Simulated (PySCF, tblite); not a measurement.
Isomers of C6H14NOP, one GFN2-xTB conformer each. Single-point energies are computed at PBE0/pcSseg-1 (PySCF, gas phase, no added dispersion term), electronic only.

Question: Rank them by PBE0/pcSseg-1 energy, lowest first (kcal/mol).
A. `[CH3:1][N:2]=[P:3]1([CH3:4])[CH2:5][CH2:6][O:7][CH2:8][CH2:9]1` with N2–P3–C5–C6 71°, P3–C5–C6–O7 62°, C5–C6–O7–C8 -68°, C6–O7–C8–C9 71°
B. `[CH3:1][N:2]([CH3:3])[P:4]1[CH2:5][CH2:6][O:7][CH2:8][CH2:9]1` with C1–N2–P4–C5 69°, N2–P4–C5–C6 154°, P4–C5–C6–O7 -65°, C5–C6–O7–C8 65°, C6–O7–C8–C9 -65°

Answer: B (0.0), A (4.8).

GFN2-xTB itself gives, in the same order: 0.0, 10.1. Both levels put the same isomer lowest.

Which frontier levels, dipoles and rotational constants go with these structures?

```tsv
SMILES	HOMO (eV, PBE0/pcSseg-1)	LUMO (eV)	dipole (D)	A, B, C (MHz)
CN(C)P1CCOCC1	-5.68	0.72	1.29	2750, 945.8, 774.6
CN=P1(C)CCOCC1	-5.83	0.99	2.48	1948, 1094, 1012
```

What happens when harmonic zero-point energies from GFN2-xTB frequencies are added?

```tsv
SMILES	ZPE (kcal/mol)	electronic (kcal/mol)	with ZPE (kcal/mol)
CN(C)P1CCOCC1	122.8	0.0	0.0
CN=P1(C)CCOCC1	121.0	4.8	2.9
```

The zero-point energies span 1.8 kcal/mol. The order is unchanged.

Wall-clock times with 23 atoms in the input, where recorded: PBE0/pcSseg-1 NMR shielding in PySCF (2 runs), 49 s to 1.7 min each. They ran on one thread of Arm Neoverse V1 (where recorded). Each time covers all that its run computed. Some hosts were shared with other jobs.
